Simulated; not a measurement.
Reaction (redistribution): `[CH3][GeH]([OH])[Cl]` + `[SiH3][NH][AlH][TeH]` → `[CH3][GeH]([OH])[TeH]` + `[SiH3][NH][AlH][Cl]`

Isolated molecules relaxed with PBE0-D4/def2-TZVP; ΔE leaves out vibrations. CCSD(T)/CBS adds triple-zeta CCSD(T) − MP2 to the extrapolated MP2 energy (def2 sets, frozen cores). Functionals use def2-TZVPP. B3LYP here is the variant with VWN-RPA as its local correlation; programs differ in this. Elements past krypton have def2 core potentials. For Ge, Te outer-core shells are correlated without core-valence functions, which leaves a few kJ/mol of doubt a bond. Scalar relativity is left out up to krypton. One conformer a species, not always the lowest.

```json
{"level": "PBE-D4", "ΔE (kcal/mol)": "-8.0", "difference from CCSD(T)/CBS": "0.3"}
{"level": "r2SCAN-D4", "ΔE (kcal/mol)": "-8.6", "difference from CCSD(T)/CBS": "-0.3"}
{"level": "B3LYP-D4", "ΔE (kcal/mol)": "-8.9", "difference from CCSD(T)/CBS": "-0.6"}
{"level": "ωB97X-V", "ΔE (kcal/mol)": "-8.0", "difference from CCSD(T)/CBS": "0.3"}
{"level": "r2SCAN", "ΔE (kcal/mol)": "-8.6", "difference from CCSD(T)/CBS": "-0.3"}
{"level": "PBE0", "ΔE (kcal/mol)": "-7.7", "difference from CCSD(T)/CBS": "0.6"}
{"level": "B3LYP", "ΔE (kcal/mol)": "-9.0", "difference from CCSD(T)/CBS": "-0.7"}
{"level": "HF/def2-QZVPP", "ΔE (kcal/mol)": "-7.6", "difference from CCSD(T)/CBS": "0.7"}
{"level": "HF/CBS(def2)", "ΔE (kcal/mol)": "-7.7", "difference from CCSD(T)/CBS": "0.6"}
{"level": "MP2/CBS(def2)", "ΔE (kcal/mol)": "-8.8", "difference from CCSD(T)/CBS": "-0.5"}
{"level": "CCSD(T)/CBS", "ΔE (kcal/mol)": "-8.3", "difference from CCSD(T)/CBS": "0"}
```

Largest T1 diagnostic among the species: 0.011.

CCSD(T)/CBS has its own doubt, a few kJ/mol and more with outer-core shells, so smaller differences from it don't rank the levels.

Wall-clock times of runs on species here (9 to 10 atoms): PBE-D4/def2-TZVPP single point (4 runs), 2 to 4.1 s each; B3LYP-D4/def2-TZVPP single point (4 runs), 3.5 to 8.5 s each; r2SCAN-D4/def2-TZVPP single point (4 runs), 3.1 to 9 s each; MP2/def2-QZVPP single point (4 runs), 15 to 30 s each; PBE0-D4/def2-TZVP relaxation (4 runs), 18 to 67 s each; PBE0-D4/def2-TZVP vibrational analysis (2 runs), 1.8 to 3.2 min each. They ran on 2 to 4 threads of various Arm Neoverse and Intel Xeon processors. The hosts were shared with other jobs. The program was a development build.
